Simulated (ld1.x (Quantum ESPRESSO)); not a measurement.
**Pseudopotential generation for Md: TM, PBE, fully relativistic.**

Md, norm-conserving Troullier–Martins (Kleinman–Bylander form), made with ld1.x (Quantum ESPRESSO) 7.5 (PBE, fully relativistic). Core [Rn] 5f12, reference 6d1 7s1.5 7p0 (charge +0.5). Waves: 7p (bound, empty): rc 3.50 bohr; 6d (bound): rc 3.60 bohr; 7s (bound): rc 2.30 bohr. Local part: the s channel. Core correction: Bessel-smoothed model core, default radius (core density twice the valence density).

Open shells are filled in proportion to 2j + 1 (rel_dist='average').

All-electron outer shells of the reference configuration (PBE, scalar-relativistic, ld1.x):

```tsv
shell	level (eV)	outermost node (bohr)	outermost maximum (bohr)
5f	-13.59	0.36	0.80
7s	-7.70	1.45	2.92
6d	-4.35	0.89	2.11
7p	-3.24	1.90	4.31
```

**Question.** Does the generator finish with these settings?

**Answer.** Yes, a potential is produced and its reference levels are reproduced.

**Question.** Estimate the cutoffs (Ry, on a coarse ladder) from which the occupation-weighted sum of valence levels, in a spherical-Bessel basis at the reference potential, stays within 10 and 1 mRy of its value at 400 Ry.

**Answer.** 12 Ry and 30 Ry.

**Question.** Does the potential have ghost states?

**Answer.** No extra level below or beside the all-electron valence levels (p1/2, p3/2, d3/2, d5/2, s, f tested).

**Question.** Which valence shell sets the plane-wave cutoff?

**Answer.** 7s: its level needs 30 Ry to come within 1 mRy, against 15 Ry for 6d.

**Question.** Tests: 6d1 7s2 7p0; 6d1 7s1 7p0; 6d1 7s0 7p0; 6d1.5 7s1.5 7p0; 6d0 7s2 7p0; 6d2 7s0 7p0; 6d1 7s1 7p1. Which has the largest error in its energy relative to the reference configuration, and how large is it?

**Answer.** 6d1 7s0 7p0, with -76 meV (all-electron minus pseudo) on +18.37 eV.

Run time: the run behind this took 2.2 s (wall time) on one thread (processor not recorded).
